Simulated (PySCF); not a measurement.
PySCF was given this input:
```python
from pyscf import gto, scf, dft
from pyscf.prop import polarizability

mol = gto.Mole()
mol.atom = '''
    C     0.00305246    0.00262455    0.66926011
    C    -0.00305246   -0.00262455   -0.66926011
    Cl    0.00298418    1.45814059    1.57060993
    Cl    0.01139454   -1.44577756    1.58195950
    Cl   -0.00298418   -1.45814059   -1.57060993
    Cl   -0.01139454    1.44577756   -1.58195950
'''
mol.basis = '6-31g'
mol.verbose = 4
mol.build()

mf = dft.RKS(mol)
mf.xc = 'pbe0'
mf.kernel()
alpha = mf.Polarizability().polarizability()[2, 2]
print('alpha_zz =', alpha)
```

Q: Estimate the dipole moment that PySCF with PBE0/6-31G, polarisability returns for this input.

A: 0.00 D

Q: Estimate the number of basis functions that PBE0/6-31G, polarisability returns for this input.

A: 70

Q: Predict the polarisability along z from PBE0/6-31G, polarisability.

A: 72.5 bohr³

Q: Give the total energy at the level PBE0/6-31G, polarisability.

A: -1916.091681 Ha

Q: What is the computed Mulliken (on the basis functions themselves) charges in atom order (PBE0/6-31G, polarisability)?

A: C1 -0.49, C2 -0.49, Cl3 0.24, Cl4 0.24, Cl5 0.24, Cl6 0.24

Q: Roughly what does it cost on one core?

A: about 14 core-seconds (a rough figure).
